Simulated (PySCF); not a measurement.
# Core levels of [PtH(CO)3]- ([H][Pt-](<-[C-]#[O+])(<-[C-]#[O+])<-[C-]#[O+], [C3HO3Pt]-)

Geometry (Å), atoms numbered from 1 in this order:
```xyz
8

Pt    0.031   -0.013    0.078
H     0.085   -0.021    1.755
C     1.919    0.006   -0.310
O     3.069    0.017   -0.446
C    -0.950    1.615   -0.236
O    -1.554    2.598   -0.338
C    -0.934   -1.649   -0.241
O    -1.527   -2.638   -0.347
```

Total charge -1.

Method: core levels at PBE0/pcJ-1 (dyall-v2z on Pt), no solvent, Gaussian nuclear model, PBE0-D3(BJ)/def2-SVP geometry; PySCF 2.14.0.

Spinor energies are not binding energies: they lack relaxation and carry the functional's self-interaction error, while the splittings of deep shells compare well with spectra.

Question: List the spinor energies −ε of Pt1 between 25 eV and 9 keV with their spin–orbit splittings (two-component X2C with spin–orbit coupling (screened-nuclear two-electron part)).

Answer: 
```json
{"shell": "3s", "−ε (eV)": "3253.6", "splitting (eV)": ""}
{"shell": "3p1/2", "−ε (eV)": "2994.3", "splitting (eV)": "381.06"}
{"shell": "3p3/2", "−ε (eV)": "2613.2", "splitting (eV)": ""}
{"shell": "3d3/2", "−ε (eV)": "2182.9", "splitting (eV)": "81.94"}
{"shell": "3d5/2", "−ε (eV)": "2101.0", "splitting (eV)": ""}
{"shell": "4s", "−ε (eV)": "706.4", "splitting (eV)": ""}
{"shell": "4p1/2", "−ε (eV)": "596.0", "splitting (eV)": "91.19"}
{"shell": "4p3/2", "−ε (eV)": "504.8", "splitting (eV)": ""}
{"shell": "4d3/2", "−ε (eV)": "324.0", "splitting (eV)": "17.18"}
{"shell": "4d5/2", "−ε (eV)": "306.9", "splitting (eV)": ""}
{"shell": "4f5/2", "−ε (eV)": "74.35", "splitting (eV)": "3.49"}
{"shell": "4f7/2", "−ε (eV)": "70.87", "splitting (eV)": ""}
{"shell": "5s", "−ε (eV)": "103.78", "splitting (eV)": ""}
{"shell": "5p1/2", "−ε (eV)": "67.98", "splitting (eV)": "15.24"}
{"shell": "5p3/2", "−ε (eV)": "52.75", "splitting (eV)": ""}
```

Cost: the PBE0/pcJ-1 Pt:dyall-v2z NMR shielding run behind this (8 atoms in its input) took 10 min of wall time on one thread of Intel Xeon Platinum 8488C, with a peak memory of 2.2 GiB. The host was shared with other jobs, which can slow a run.
